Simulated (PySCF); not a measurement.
Th²⁺ (thorium, charge +2) across methods

[Rn] 5f1 7p1, one real determinant (an excited configuration). Calculation: PySCF 2.14, in cc-pVDZ-X2C (9s8p6d4f1g, 100 functions); scalar relativity by spin-free X2C-1e.

| method | E (hartree) | mean ε 6p β (eV) | mean ε 5f α (eV) | mean ε 7p α (eV) | Σ⟨r²⟩ (bohr²) | ⟨S²⟩ |
| --- | --- | --- | --- | --- | --- | --- |
| PBE0 | -26451.09 | -37.898 | -18.117 | -12.157 | 74.92 | 2.001 |
| UHF | -26444.07323 | -41.666 | -21.693 | -12.898 | 76.97 | 2.002 |
| LDA | -26436.19 | -36.470 | -16.554 | -11.724 | 74.39 | 2.000 |
| r2SCAN | -26451.15 | -36.790 | -16.924 | -11.699 | 74.93 | 2.001 |

(1) Estimate the same row for PBE.

⟨L²⟩ = 14.03 against 20 for a pure G term, so this real determinant mixes terms. Spin-orbit coupling, absent here, splits the open shell strongly.

Answers

(1) E (hartree) = -26451.61; mean ε 6p β (eV) = -36.227; mean ε 5f α (eV) = -16.623; mean ε 7p α (eV) = -11.754; Σ⟨r²⟩ (bohr²) = 74.67; ⟨S²⟩ = 2.001.
